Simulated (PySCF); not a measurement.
# 29Si chemical shifts

No relativistic terms, in vacuum, rapidly exchanging positions averaged, one conformer. Shieldings: GIAO PBE0/pcSseg-1; coordinates at the GFN2-xTB level; PySCF 2.14.

Shieldings were converted by a linear fit to measured shifts: 29Si: δ = 279.94 − 0.822σ (rms 8.9 ppm, 72 shifts, 25.8 ppm with the 6 outliers that the fit left out vs TMS, solution or neat liquid). A few per cent of atoms miss by over 2 rms, more outside the fitted compound classes.

Problem. Give the 29Si shifts of `CO[SiH2]/C=C(\Cl)[SiH2]Cl`, `C#CC[Si@@H]1C[C@@H](C#N)[SiH2]1`, `CC[SiH3]`, `C#C[SiH2][Si@H]1C[C@H](C#N)C1`.

Solution. 
| compound | environment | δ (ppm) |
| --- | --- | --- |
| [CH3:1][O:2][SiH2:3]/[CH:4]=[C:5](\[Cl:6])[SiH2:7][Cl:8] | Si7: silicon bonded to C, Cl, 2 H | -25.4 |
| [CH3:1][O:2][SiH2:3]/[CH:4]=[C:5](\[Cl:6])[SiH2:7][Cl:8] | Si3: silicon bonded to C, O, 2 H | -34.4 |
| [CH:1]#[C:2][CH2:3][Si@@H:4]1[CH2:5][C@@H:6]([C:7]#[N:8])[SiH2:9]1 | Si4: silicon bonded to 2 C, Si, H, in a 4-membered ring | -16.7 |
| [CH:1]#[C:2][CH2:3][Si@@H:4]1[CH2:5][C@@H:6]([C:7]#[N:8])[SiH2:9]1 | Si9: silicon bonded to C, Si, 2 H, in a 4-membered ring | -34.5 |
| CC[SiH3] | silicon bonded to C, 3 H | -63.0 |
| [CH:1]#[C:2][SiH2:3][Si@H:4]1[CH2:5][C@H:6]([C:7]#[N:8])[CH2:9]1 | Si4: silicon bonded to 2 C, Si, H, in a 4-membered ring | -38.4 |
| [CH:1]#[C:2][SiH2:3][Si@H:4]1[CH2:5][C@H:6]([C:7]#[N:8])[CH2:9]1 | Si3: silicon bonded to C, Si, 2 H | -87.8 |

Time and hardware: 4 timed runs behind this (PBE0/pcSseg-1 NMR shielding; inputs of 11 to 18 atoms) needed 5.9 s to 2.3 min of wall time each, on one thread of Arm Neoverse N1 or Intel Xeon at 2.5 GHz (where recorded). Some hosts were shared with other jobs, which can slow a run.
